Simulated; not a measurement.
C10H12O2 (`CC(C)c1ccc(C(=O)O)cc1`), charge 0, multiplicity 1.

Give a relaxed structure at PBE0-D4/def2-TZVP. (Estimate.)

Computed: 
Z-matrix (Å, degrees):
```
C
C 1 1.526
H 1 1.093 2 110.5
H 1 1.093 2 111.1 3 119.5
H 1 1.092 2 111.3 3 -120.4
C 2 1.508 1 111.5 3 176.8
C 2 1.526 1 111.1 3 -58.3
H 2 1.096 1 107.8 3 59.7
C 6 1.391 2 120.6 1 -117.9
C 6 1.395 2 121.1 1 62.2
H 7 1.093 2 110.5 1 58.2
H 7 1.092 2 111.3 1 178.6
H 7 1.093 2 111.1 1 -61.3
C 9 1.384 6 121.2 2 -180.0
H 9 1.085 6 119.2 2 0.0
C 10 1.380 6 121.0 2 180.0
H 10 1.084 6 119.8 2 -0.0
C 14 1.390 9 119.9 6 -0.0
H 14 1.082 9 120.4 6 180.0
H 16 1.083 10 121.2 6 180.0
C 18 1.477 14 122.4 9 180.0
O 21 1.346 18 113.2 14 -0.0
O 21 1.204 18 124.9 14 180.0
H 22 0.967 21 105.9 18 -180.0
```
Point group Cs.
This is one stationary point; other conformers may exist.

Wall time of a run on this molecule (24 atoms): PBE0-D4/def2-TZVP relaxation, 46 s. It ran on one NVIDIA H100 GPU, with 4 threads of AMD EPYC 7R13. The host and GPU were shared, and the program was a development build.
